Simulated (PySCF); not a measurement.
Molecule: `C(=C)CCS[SiH3]`, C4H10SSi.

Structure with atom numbers: `[CH2:1]=[CH:2][CH2:3][CH2:4][S:5][SiH3:6]`. Each H is labelled by its parent atom. Ha(C1) is cis to C3; Hb(C1) is trans to C3.

Geometry PBE0-D3(BJ)/def2-SVP throughout; GIAO in PySCF 2.14.0 with density-fitted response routines, gas phase, one conformer, non-relativistic; equivalent atoms averaged; functional PBE0.

For orientation, pcSseg-1 gives these absolute shieldings σ: C4 154.0, C3 146.9, S5 677.2, Si6 400.6, H(C2) 25.05, Hb(C1) 25.95, H(Si6) 26.68, H(C3) 29.07, H(C4) 28.81 ppm.

A run gave: C4 168.6, C3 164.3, S5 746.1, Si6 468.5, H(C2) 26.18, Hb(C1) 27.12, H(Si6) 28.41, H(C3) 30.25, H(C4) 29.87 ppm (absolute shieldings σ).

Problem. Which basis set was used in that run?
A. 6-31G
B. def2-SVP
C. 6-311+G(2d,p)
D. STO-3G

Solution. A. H(Si6) tells them apart best: 6-31G gives 28.41, STO-3G gives 30.75, def2-SVP gives 26.74, 6-311+G(2d,p) gives 26.60 ppm.

Timing: 5 timed runs behind this (inputs of 16 atoms) took 4.4 to 32 s of wall time each (median 14 s), on one thread (processor not recorded). Of these: PBE0/STO-3G NMR shielding, 4.4 s; PBE0/6-311+G(2d,p) NMR shielding, 32 s. The times give a sense of scale, and aren't a controlled comparison.
